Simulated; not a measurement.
Reactions of CH4AlBrO, SMILES `[CH3][Al]([OH])[Br]`.

Calculated with an electronic-structure code (gas phase, PBE0-D4/def2-TZVP geometries, no zero-point term in ΔE). CCSD(T)/CBS adds triple-zeta CCSD(T) − MP2 to the extrapolated MP2 energy (def2 sets, frozen cores). This one scheme is used for every species. DFT in def2-TZVPP. For Br, Ga, Li outer-core shells are correlated without core-valence functions, which leaves a few kJ/mol of doubt a bond. Scalar relativity is left out up to krypton. One conformer a species, not always the lowest.

```
                                                                                                                               reaction  CCSD(T)/CBS(def2) (eV)
                                                                     `[CH3][Al]([OH])[Br]` + silanol → `[CH3][Al]([OH])[O][SiH3]` + HBr                    0.07
`[CH3][Al]([OH])[Br]` + `O[B-]1(Cl)OC(C(F)(F)F)=CC(C(F)(F)F)=[O+]1` → `[OH][Al]([Cl])[Br]` + `C[B-]1(O)OC(C(F)(F)F)=CC(C(F)(F)F)=[O+]1`                   -0.63
                                                        `[CH3][Al]([OH])[Br]` + `[SiH3][GaH2]` → `[CH3][Al]([OH])[SiH3]` + `[GaH2][Br]`                       ?
                                        `[CH3][Al]([OH])[Br]` + `[CH3][Ga]([NH2])[OH]` → `[NH2][Al]([OH])[Br]` + `[CH3][Ga]([CH3])[OH]`                       ?
                                                      `[CH3][Al]([OH])[Br]` + `C[SiH2]C(=N)N` → `[CH3][Al]([OH])[C](=N)N` + `C[SiH2]Br`                       ?
                                                          `[CH3][Al]([OH])[Br]` + `O[SiH2]C(O)O` → `[CH3][Al]([OH])[SiH2]O` + `OC(O)Br`                    2.21
                                                                                    `[CH3][Al]([OH])[Br]` + H₂ → `[CH3][AlH][OH]` + HBr                    1.63
                                                              `[CH3][Al]([OH])[Br]` + `[SiH3]OCS` → `[CH3][Al]([SH])[Br]` + `OCO[SiH3]`                    0.36
                                                                                `[CH3][Al]([OH])[Br]` + H–F → `[OH][Al]([F])[Br]` + CH₄                   -1.79
                                          `[CH3][Al]([OH])[Br]` + `[Li-]1[O]C=CC=[O+]1` → `[CH3][Al-]1([OH])[O]C=CC=[O+]1` + `[Li][Br]`                   -0.52
```

Fill in the missing values. (Best estimate.)

The program gave: `[CH3][Al]([OH])[Br]` + `[SiH3][GaH2]` → `[CH3][Al]([OH])[SiH3]` + `[GaH2][Br]`: +0.45 eV; `[CH3][Al]([OH])[Br]` + `[CH3][Ga]([NH2])[OH]` → `[NH2][Al]([OH])[Br]` + `[CH3][Ga]([CH3])[OH]`: -0.29 eV; `[CH3][Al]([OH])[Br]` + `C[SiH2]C(=N)N` → `[CH3][Al]([OH])[C](=N)N` + `C[SiH2]Br`: +0.61 eV.

Largest T1 diagnostic: 0.018, for `[Li-]1[O]C=CC=[O+]1`.

Wall-clock times of runs on species here (2 to 21 atoms): PBE0-D4/def2-TZVPP single point (30 runs), 0.05 to 13 s each on 2 to 11 threads, plus one NVIDIA H100 GPU for 3 of the runs; PBE0-D4/def2-TZVP relaxation (30 runs), 0.15 to 99 s each on 2 to 11 threads, plus one NVIDIA H100 GPU for 3 of the runs; CCSD(T)/def2-TZVPP single point (30 runs), 0.1 s to 17 min each on 2 to 11 threads, plus one NVIDIA H100 GPU for 5 of the runs; PBE0-D4/def2-TZVP vibrational analysis (25 runs), 0.15 s to 4.2 min each on 2 to 4 threads, plus one NVIDIA H100 GPU for one of the runs. They ran on various AMD EPYC, Arm Neoverse and Intel Xeon processors (where recorded). Some hosts and some GPUs were shared, so the times are rough. The program was a development build.
